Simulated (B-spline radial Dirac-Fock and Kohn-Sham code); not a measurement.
## X-ray lines that fill the 3d3/2 vacancy in Th⁴⁺

System: thorium as Th⁴⁺ in the configuration [Xe] 4f14 5d10 6s2 6p6.

Model: a relativistic independent-particle model: LDA orbitals of the hole state, radiative multipoles to third order, Auger rates from the Coulomb interaction with a continuum orbital, Dirac-Fock energies. Program: an atomic code on a B-spline grid.

```tsv
line	multipole	energy (eV)	rate (s⁻¹)	share (%)
Mζ2	E1	2315.6	9.26e+12	3.97
M4-N3	E1	2519.5	8.48e+11	0.364
Mβ	E1	3148.4	2.20e+14	94.5
M4-O2	E1	3257.8	2.09e+12	0.896
M4-O3	E1	3304.1	1.93e+11	0.0827
M4-P2	E1	3470.7	4.11e+11	0.176
```

The listed lines hold 100.0 % of the radiative rate. The radiative width is 0.154 eV in the length form and 0.155 eV in the velocity form; the two differ because the transition energies are not eigenvalue differences of the potential that gave the orbitals.

Values without a named source are computed, but for edge energies of neutral atoms, which are taken from tables.
